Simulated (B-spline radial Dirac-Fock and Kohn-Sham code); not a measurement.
# Two-hole binding energies of Fr²²⁺

System: francium as Fr²²⁺, configuration [Kr] 4d10 4f14 5s2 5p3.

Input file task.json (cfg lists n, l and occupation; rrms is the nuclear radius in fm):

```json
{"items": [{
  "Z": 87,
  "q": 22,
  "cfg": [[1, 0, 2], [2, 0, 2], [2, 1, 6], [3, 0, 2], [3, 1, 6], [3, 2, 10], [4, 0, 2], [4, 1, 6], [4, 2, 10], [4, 3, 14], [5, 0, 2], [5, 1, 3]],
  "A": 223,
  "rrms": 5.6951,
  "do": ["binding", "quiet", "double"]
}]}
```

Launch: `python xray_run.py task.json out`

The computed values come from a radial finite-basis atomic code: relaxed Dirac-Fock hole states (ΔSCF) with Breit and QED corrections and a finite nucleus. U is the two-hole binding energy less the two single-hole energies, the effective repulsion of the holes after relaxation. Each two-hole energy is an average over J within one jj subconfiguration.

```
          holes  E(a) (eV)  E(b) (eV)  E(ab) (eV)  U (eV)
           1s⁻²   101684.6   101684.6    205218.9  1849.8
           2s⁻²    19193.4    19193.4     38698.5   311.8
   2s⁻¹ 2p3/2⁻¹    19193.4    15578.4     35044.5   272.8
   2s⁻¹ 3d3/2⁻¹    19193.4     3672.7     23013.9   147.9
   2s⁻¹ 3d5/2⁻¹    19193.4     3537.0     22872.1   141.7
2p1/2⁻¹ 3d3/2⁻¹    18454.7     3672.7     22274.4   147.0
2p1/2⁻¹ 3d5/2⁻¹    18454.7     3537.0     22137.2   145.5
   2p3/2⁻¹ 3s⁻¹    15578.4     5193.8     20908.6   136.4
2p3/2⁻¹ 3p1/2⁻¹    15578.4     4861.8     20588.3   148.1
        3p1/2⁻²     4861.8     4861.8           ?       ?
        3p3/2⁻²     4201.9     4201.9      8502.0    98.2
        3d5/2⁻²     3537.0     3537.0      7186.2   112.1
        4f5/2⁻²      778.8      778.8      1610.4    52.7
        4f7/2⁻²      771.2      771.2      1594.9    52.6
```

Task: Give the missing two-hole energy and U.

Result: E(ab) = 9840.1 eV and U = 116.5 eV.
